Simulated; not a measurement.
Program: an electronic-structure code. Geometries: PBE0-D4/def2-TZVP. ΔE: electronic, gas phase. CCSD(T)/CBS adds triple-zeta CCSD(T) − MP2 to the extrapolated MP2 energy (def2 sets, frozen cores). DFT in def2-TZVPP. B3LYP here is the variant with VWN-RPA as its local correlation; programs differ in this. For Ge outer-core shells are correlated without core-valence functions, which leaves a few kJ/mol of doubt a bond. Scalar relativity is left out up to krypton. One conformer a species, not always the lowest.

Reaction (redistribution): `[ZnH][O][GeH3]` + `C#CB[SiH2]C` → `C#C[BH][ZnH]` + `C[SiH2][O][GeH3]`

`[ZnH][O][GeH3]`:

```xyz
7

Zn   -0.044   -1.463    1.535
O    -0.622   -0.162    0.494
Ge   -0.049    0.833   -0.837
H     0.385   -2.577    2.464
H     1.486    0.711   -0.983
H    -0.728    0.364   -2.139
H    -0.428    2.295   -0.535
```

`C#CB[SiH2]C`:

Cartesian coordinates in Å:
```
C -0.418 2.431 -1.417
C -0.092 1.266 -1.488
B 0.301 -0.178 -1.506
Si 0.314 -1.277 0.183
C -0.199 -0.336 1.720
H -0.702 3.457 -1.370
H 0.610 -0.676 -2.549
H -0.590 -2.448 -0.031
H 1.692 -1.831 0.352
H -1.212 0.057 1.609
H -0.175 -0.976 2.605
H 0.470 0.511 1.892
```

`C#C[BH][ZnH]`:

```xyz
7

C     1.430   -1.136   -1.074
C     0.904   -0.369   -0.294
B     0.195    0.558    0.639
Zn   -1.877    0.724    0.565
H     1.905   -1.806   -1.753
H     0.870    1.181    1.408
H    -3.427    0.848    0.509
```

`C[SiH2][O][GeH3]`:

Z-matrix (Å, degrees):
```
C
Si 1 1.858
H 1 1.092 2 110.8
H 1 1.093 2 110.4 3 -119.9
H 1 1.092 2 110.8 3 120.2
O 2 1.638 1 108.9 3 -60.1
H 2 1.493 1 110.4 3 179.1
H 2 1.493 1 110.4 3 60.6
Ge 6 1.774 2 133.9 1 179.8
H 9 1.533 6 105.6 2 -179.8
H 9 1.538 6 108.6 2 -60.0
H 9 1.538 6 108.6 2 60.5
```

CCSD(T)/CBS gives -0.43 eV.

(1) Another level gave -0.59 eV. Which?
A. PBE/def2-TZVPP
B. MP2/def2-TZVPP
C. HF/def2-TZVPP
D. B3LYP/def2-TZVPP

Largest T1 diagnostic among the species: 0.016.

Answers

(1) C. HF/def2-TZVPP -0.59, PBE -0.37, B3LYP -0.48, MP2/def2-TZVPP -0.43 eV.

From PBE to PBE0 (25 % exact exchange), in def2-TZVPP and without D4, ΔE moves by −0.07 eV. In def2-TZVPP, CCSD(T) changes the Hartree–Fock value by +0.15 eV (the triples alone add +0.02 eV) and MP2 changes it by +0.16 eV.

CCSD(T)/CBS has its own doubt, a few kJ/mol and more with outer-core shells, so smaller differences from it don't rank the levels.

Wall-clock times of runs on species here (7 to 12 atoms): PBE0-D4/def2-TZVPP single point (4 runs), 2.3 to 3.4 s each on 2 to 4 threads; PBE0-D4/def2-TZVP relaxation (4 runs), 30 to 45 s each on 2 to 4 threads; PBE0-D4/def2-TZVP vibrational analysis (3 runs), 86 s to 2.5 min each on 2 to 4 threads; CCSD(T)/def2-TZVPP single point (2 runs), 90 s to 4 min each on 4 threads. They ran on various AMD EPYC, Arm Neoverse and Intel Xeon processors. The hosts were shared, so the times are rough. The program was a development build.
